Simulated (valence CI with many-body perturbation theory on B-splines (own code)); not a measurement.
## Forbidden lines of Ac38+

Level of theory: relativistic CI+MBPT: five valence electrons over a frozen Dirac-Fock core [Kr] 4d10, radial functions for each j: 7 s, 7 p, 7 d, 7 f, 4 g, 2 h, with the one-electron correlation potential Σ1 (screened to all orders), the two-electron term Σ2, the three-electron term Σ3, Breit, model QED; selected single and double excitations, second order for the rest, scaled by the run's own slope (own B-spline code, finite nucleus).

The last digits are not significant, and no measured levels were compared; by estimate large intervals hold to a few tenths of a per cent, small ones and those within an open d or f shell to about a per cent. Core correlation moves these levels by up to 8300 cm⁻¹, and in measured spectra 5 to 20 % of such shifts remained as error; rates that hang on mixing are uncertain with them. Among the levels kept, up to 630 cm⁻¹ of a level comes from second order outside the variational space, and about a tenth of that is noise between levels of different J, which matters for small intervals. Only levels of the ground parity were solved; by the run's estimate the other parity begins above the list, which can be wrong where configurations are misplaced.

Lines 51 to 100 of 120 in falling wavelength, among levels below 252990 cm⁻¹, chosen from the decays that carry over 1 % of a level's rate. Wavelengths and rates use the calculated energies. Electric multipoles are in the length gauge, E1 and E2 with the static RPA response of the core. Weak lines are less certain than strong ones. Lines between different terms over intervals too small for the method are left out, as are lines whose strength nearly cancels. Where a level lies close to another of its J and parity, the split of strength between their lines is uncertain.

Levels are named by their leading jj configuration (3d3/2^4 stands for four electrons in 3d with j = 3/2), which in mixed levels can hold well under half, so a name can repeat and another be missing. Letters in brackets count levels of one name in rising energy.

```csv
λ vac (Å),Upper,Lower,Type,A (s⁻¹),Branch %
1620,(4f5/2^3 4f7/2^2) J=13/2 [c],(4f5/2^4 4f7/2) J=11/2 [b],M1,1.67e+02,2.2
1620,(4f5/2^3 4f7/2^2) J=13/2 [a],(4f5/2^4 4f7/2) J=11/2 [a],M1,3.53e+03,39.5
1597,(4f5/2^3 4f7/2^2) J=15/2 [a],(4f5/2^4 4f7/2) J=15/2,M1,8.38e+03,88.2
1557,(4f5/2^3 4f7/2^2) J=3/2 [b],(4f5/2^3 4f7/2^2) J=5/2 [a],M1,2.53e+03,28.7
1535,(4f5/2^3 4f7/2^2) J=9/2 [b],(4f5/2^4 4f7/2) J=9/2 [b],M1,4.13e+03,34.9
1533,(4f5/2^3 4f7/2^2) J=9/2 [a],(4f5/2^4 4f7/2) J=9/2 [a],M1,3.15e+03,13.1
1468,(4f5/2^3 4f7/2^2) J=5/2 [a],(4f5/2^4 4f7/2) J=3/2 [a],M1,5.41e+03,45.3
1456,(4f5/2^3 4f7/2^2) J=7/2 [a],(4f5/2^4 4f7/2) J=7/2 [b],M1,4.48e+03,28.0
1450,(4f5/2^3 4f7/2^2) J=5/2 [d],(4f5/2^3 4f7/2^2) J=5/2 [a],M1,6.12e+02,6.4
1407,(4f5/2^4 4f7/2) J=9/2 [b],(4f5/2^4 4f7/2) J=7/2 [a],M1,1.21e+03,80.1
1378,(4f5/2^4 4f7/2) J=5/2,(4f5/2^5) J=5/2,M1,9.88e+03,99.8
1360,(4f5/2^3 4f7/2^2) J=11/2 [a],(4f5/2^4 4f7/2) J=9/2 [a],M1,7.66e+03,62.9
1355,(4f5/2^3 4f7/2^2) J=11/2 [b],(4f5/2^4 4f7/2) J=9/2 [b],M1,1.80e+03,33.0
1287,(4f5/2^3 4f7/2^2) J=3/2 [a],(4f5/2^4 4f7/2) J=1/2,M1,1.15e+04,63.8
1280,(4f5/2^4 4f7/2) J=3/2 [a],(4f5/2^5) J=5/2,M1,5.69e+03,99.9
1262,(4f5/2^3 4f7/2^2) J=17/2 [a],(4f5/2^4 4f7/2) J=15/2,M1,8.77e+03,99.4
1226,(4f5/2^3 4f7/2^2) J=5/2 [b],(4f5/2^4 4f7/2) J=3/2 [a],M1,3.15e+03,11.3
1197,(4f5/2^3 4f7/2^2) J=7/2 [c],(4f5/2^4 4f7/2) J=9/2 [b],M1,2.76e+03,40.0
1195,(4f5/2^4 4f7/2) J=3/2 [b],(4f5/2^4 4f7/2) J=1/2,M1,3.59e+02,8.4
1182,(4f5/2^3 4f7/2^2) J=9/2 [b],(4f5/2^4 4f7/2) J=7/2 [b],M1,5.47e+03,46.2
1173,(4f5/2^3 4f7/2^2) J=15/2 [b],(4f5/2^4 4f7/2) J=13/2,M1,5.42e+03,91.6
1170,(4f5/2^3 4f7/2^2) J=5/2 [a],(4f5/2^4 4f7/2) J=7/2 [a],M1,3.71e+03,31.1
1150,(4f5/2^3 4f7/2^2) J=3/2 [a],(4f5/2^4 4f7/2) J=3/2 [a],M1,4.65e+03,25.8
1149,(4f5/2^3 4f7/2^2) J=9/2 [c],(4f5/2^4 4f7/2) J=7/2 [b],M1,3.71e+03,53.7
1147,(4f5/2^3 4f7/2^2) J=5/2 [b],(4f5/2^4 4f7/2) J=5/2,M1,1.78e+04,64.0
1144,(4f5/2^4 4f7/2) J=1/2,(4f5/2^5) J=5/2,E2,6.16e-01,1.1
1144,(4f5/2^3 4f7/2^2) J=7/2 [a],(4f5/2^4 4f7/2) J=9/2 [a],M1,9.44e+02,5.9
1130,(4f5/2^3 4f7/2^2) J=1/2,(4f5/2^4 4f7/2) J=1/2,M1,3.32e+03,16.6
1121,(4f5/2^3 4f7/2^2) J=9/2 [b],(4f5/2^4 4f7/2) J=11/2 [a],M1,4.71e+02,4.0
1100,(4f5/2^3 4f7/2^2) J=5/2 [c],(4f5/2^4 4f7/2) J=7/2 [b],M1,5.01e+03,30.3
1091,(4f5/2^3 4f7/2^2) J=9/2 [c],(4f5/2^4 4f7/2) J=11/2 [a],M1,1.34e+03,19.5
1088,(4f5/2^3 4f7/2^2) J=11/2 [b],(4f5/2^4 4f7/2) J=13/2,M1,7.46e+02,13.7
1080,(4f5/2^3 4f7/2^2) J=3/2 [a],(4f5/2^4 4f7/2) J=5/2,M1,7.86e+02,4.4
1076,(4f5/2^4 4f7/2) J=3/2 [b],(4f5/2^4 4f7/2) J=3/2 [a],M1,3.07e+03,71.4
1062,(4f5/2^3 4f7/2^2) J=7/2 [b],(4f5/2^4 4f7/2) J=9/2 [a],M1,8.36e+03,48.7
1047,(4f5/2^3 4f7/2^2) J=13/2 [b],(4f5/2^4 4f7/2) J=13/2,M1,7.43e+01,1.5
1023,(4f5/2^3 4f7/2^2) J=1/2,(4f5/2^4 4f7/2) J=3/2 [a],M1,1.67e+04,83.3
1021,(4f5/2^3 4f7/2^2) J=11/2 [b],(4f5/2^4 4f7/2) J=11/2 [a],M1,1.38e+03,25.3
1020,(4f5/2^3 4f7/2^2) J=9/2 [a],(4f5/2^4 4f7/2) J=7/2 [a],M1,2.06e+04,85.8
1015,(4f5/2^4 4f7/2) J=3/2 [b],(4f5/2^4 4f7/2) J=5/2,M1,7.34e+02,17.1
1011,(4f5/2^3 4f7/2^2) J=5/2 [b],(4f5/2^4 4f7/2) J=7/2 [a],M1,6.80e+03,24.5
1006,(4f5/2^3 4f7/2^2) J=13/2 [c],(4f5/2^4 4f7/2) J=13/2,M1,1.19e+03,15.4
985.1,(4f5/2^3 4f7/2^2) J=13/2 [b],(4f5/2^4 4f7/2) J=11/2 [a],M1,2.80e+03,56.1
972.5,(4f5/2^3 4f7/2^2) J=5/2 [d],(4f5/2^4 4f7/2) J=7/2 [b],M1,1.32e+03,13.8
948.5,(4f5/2^3 4f7/2^2) J=13/2 [c],(4f5/2^4 4f7/2) J=11/2 [a],M1,5.99e+02,7.8
945.5,(4f5/2^3 4f7/2^2) J=9/2 [c],(4f5/2^4 4f7/2) J=9/2 [a],M1,6.34e+02,9.2
925.5,(4f5/2^3 4f7/2^2) J=13/2 [b],(4f5/2^4 4f7/2) J=15/2,M1,9.03e+02,18.1
925.1,(4f5/2^3 4f7/2^2) J=17/2 [b],(4f5/2^4 4f7/2) J=15/2,M1,4.93e+00,13.2
921.4,(4f5/2^3 4f7/2^2) J=7/2 [a],(4f5/2^4 4f7/2) J=5/2,M1,8.01e+03,50.1
893.1,(4f5/2^3 4f7/2^2) J=13/2 [c],(4f5/2^4 4f7/2) J=15/2,M1,5.37e+03,69.6
```

Time and hardware: the calculation behind this took 9.5 min (wall time) on one thread of Intel Xeon at 2.3 GHz. The host was shared with other jobs.
